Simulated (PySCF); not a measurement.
Screening by computed properties: pick the candidate that meets the target.

Species are written as SMILES; each is one conformer at its optimised geometry, gas phase, non-relativistic unless stated. Electronic properties by PySCF.

The conformers computed, where there is a choice (atom-mapped SMILES and torsion angles):
- `[SiH3:1][SiH2:2][Si@H:3]([SiH3:4])[CH2:5][Cl:6]`: Si1–Si2–Si3–Si4 119°, Si2–Si3–C5–Cl6 60°
- `[CH2:1]=[C:2]=[C:3]=[C:4]([CH:5]=[CH2:6])[CH2:7][NH2:8]`: C3–C4–C5–C6 -173°, C3–C4–C7–N8 114°, H–N8–C7–C4 -58°, H–N8–C7–C4 -176°
- `[CH3:1][CH2:2][C@H:3]([F:4])[CH2:5][O:6][CH3:7]`: C1–C2–C3–F4 -61°, C2–C3–C5–O6 -155°, C3–C5–O6–C7 -73°
- `[CH3:1][CH:2]([CH3:3])[CH2:4][Cl:5]`: C1–C2–C4–Cl5 65°
- `[CH3:1][Si@:2]([SiH3:3])([Cl:4])[SiH2:5][SiH3:6]`: C1–Si2–Si5–Si6 47°
- `[CH2:1]=[C:2]([C:3]#[N:4])[CH:5]([F:6])[F:7]`: C1–C2–C5–F6 -16°

(1) Wanted: HOMO–LUMO gap above 9 eV (PBE0/pcSseg-1) and smallest rotational constant above 1 GHz (GFN2-xTB), at GFN2-xTB geometries. Which candidate meets both?
A. `[C@@H](COC)(CC)F`
B. `[Si@@H]([SiH2][SiH3])([SiH3])CCl`
C. `C=C=C=C(C=C)CN`
D. `CC(C)CCl`

(2) Wanted: dipole moment between 1.7 D and 2.5 D (PBE0/pcSseg-1) and HOMO energy above -8.3 eV (PBE0/pcSseg-1), at GFN2-xTB geometries. Which candidate meets both?
A. `CC[C@H](F)COC`
B. `C[Si@]([SiH3])(Cl)[SiH2][SiH3]`
C. `C=C(C#N)C(F)F`
D. `C=C=C=C(C=C)CN`
E. `C[Si](C)(C)Cl`
F. `[SiH3][SiH2][Si@H]([SiH3])CCl`

Results:

(1) D. Computed values:
| species | HOMO–LUMO gap | smallest rotational constant |
| --- | --- | --- |
| C=C=C=C(C=C)CN | 4.43 eV | 0.908 GHz |
| [Si@@H]([SiH2][SiH3])([SiH3])CCl | 7.01 eV | 0.579 GHz |
| [C@@H](COC)(CC)F | 8.91 eV | 1.191 GHz |
| CC(C)CCl | 9.20 eV | 1.821 GHz |

(2) B. Computed values:
```csv
species,dipole moment,HOMO energy
CC[C@H](F)COC,0.93 D,-7.32 eV
C=C=C=C(C=C)CN,1.28 D,-6.28 eV
[SiH3][SiH2][Si@H]([SiH3])CCl,1.58 D,-8.17 eV
C[Si@]([SiH3])(Cl)[SiH2][SiH3],1.80 D,-7.90 eV
C[Si](C)(C)Cl,2.12 D,-8.40 eV
C=C(C#N)C(F)F,2.92 D,-8.89 eV
```

Time and hardware: 7 timed runs behind this (PBE0/pcSseg-1 NMR shielding; inputs of 10 to 18 atoms) needed 12 to 96 s of wall time each (median 21 s), on one thread of Intel Xeon at 2.5 GHz or Intel Xeon at 2.7 GHz (where recorded). Some hosts were shared with other jobs, which can slow a run.
